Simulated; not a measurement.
Ts, 117 electrons, occupied as [Rn] 5f14 6d10 7s2 7p5 (a chosen configuration; the ground configuration is not known). Method: scalar-relativistic Kohn-Sham, SOGGA, spin-polarised, spherical densities, point nucleus; open shells are filled with parallel spins first (spin-orbit coupling, left out, can overturn this in heavy ions); computed with a radial shooting solver on a logarithmic mesh with Libxc functionals.

Normalised radial functions P(r) = r R(r), r in bohr:

```
   r/bohr * 6d down, o 7s up, + 7p up (the largest magnitude, 0.942, reaches the edge; | marks zero, & curves that meet)
 0.001307                             &  o
 0.002095                             &  o
 0.003386                             &  o
 0.005428                             *+o
 0.008772                             &+
  0.01406                           o |*+
  0.02273                         o   | &
  0.03644                            o|+   *
  0.05888                           + |   o   *
   0.0944                          +  | o *
   0.1526                     *o      |  +
   0.2446                       *     | &
   0.3921                       +     |      o      *
   0.6337                o            |*   +
    1.016  *                          |   o  +
    1.642       *        +            |                        o
    2.632          +            *     |             o
    4.254                   +        *| o
    6.819                           + &
```

6d down: eigenvalue -30.905 eV, 3 radial nodes at r = 0.112, 0.281, 0.645 bohr, <r> = 1.35 bohr, 90 % of the charge inside 1.97 bohr. 7s up: eigenvalue -25.372 eV, 6 radial nodes at r = 0.00876, 0.0401, 0.106, 0.228, 0.458, 0.953 bohr, <r> = 1.85 bohr, 90 % of the charge inside 2.65 bohr. 7p up: eigenvalue -6.339 eV, 5 radial nodes at r = 0.0425, 0.120, 0.266, 0.549, 1.22 bohr, <r> = 2.84 bohr, 90 % of the charge inside 4.21 bohr.

The calculation behind this took 0.41 s of wall time on one thread (processor not recorded).
